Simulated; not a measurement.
## Which method gave which barrier?

Saddle point of CH$_{9}$AlOSi, singlet (CH₅Al ([CH3][AlH2]) + SiH₄O ([OH][SiH3]) → CH₆Si ([CH3][SiH3]) + AlH₃O ([OH][AlH2]); bonds formed: C2–Si5; dative contacts that become bonds: Al1–O6; bonds broken: Al1–C2, Si5–O6), PBE0-D4/def2-TZVP structure:

```tsv
atom	x (Å)	y (Å)	z (Å)
Al1	-0.0606	-1.4980	0.5323
C2	-1.1958	0.2874	0.2229
H3	-0.5500	-2.4863	-0.6068
H4	-0.0565	-1.9104	2.0629
Si5	0.6443	1.0582	-0.5560
O6	1.3946	-0.5409	0.0679
H7	-0.3362	1.8788	-1.3472
H8	1.1035	1.9436	0.5378
H9	1.6886	0.9756	-1.6410
H10	-1.6335	-0.3718	1.0127
H11	-1.3572	1.2589	0.6950
H12	-1.8614	0.2075	-0.6349
H13	2.2201	-0.8025	-0.3456
```

Computed with an electronic-structure code (basis: def2-TZVPP, with def2-QZVPP for the basis limit); correlated methods freeze the cores. Extrapolation: Hartree–Fock as exp(−7.88 √X), correlation as X^−2.97. Four methods, as single points on the PBE0-D4 structures, gave these electronic barriers from the start structure: 56.0, 82.7, 108.9, 142.8 kJ/mol.

Problem. The methods were, in alphabetical order, BHLYP-D4, HF, r2SCAN-D4, SPW92. Which gave which? (Judge from chemistry; the calculation decides.)

Solution. The calculation gives: SPW92 56.0; r2SCAN-D4 82.7; BHLYP-D4 108.9; HF 142.8 kJ/mol. For comparison, CCSD(T) at an estimated basis limit (MP2 extrapolated from triple and quadruple zeta, plus CCSD(T) − MP2 in triple zeta) gives 93.2 kJ/mol.

T1 diagnostic: at most 0.012.

Ligand swaps between two centres remove the fluorinated layer in thermal atomic layer etching, and scramble precursors in the gas phase.

Labels in which every atom is bracketed show which atoms are joined, not bond orders.

For scale, one of the runs: CCSD(T)/def2-TZVPP, 272 basis functions, launched by `dft run in.yaml --threads 4 --pin off --events-out ev --progress --plain --max-ram 9574MiB`. The run took 2.7 min on 4 CPU threads of an Intel Xeon (shared host), with 6.8 GiB of host memory at its peak.
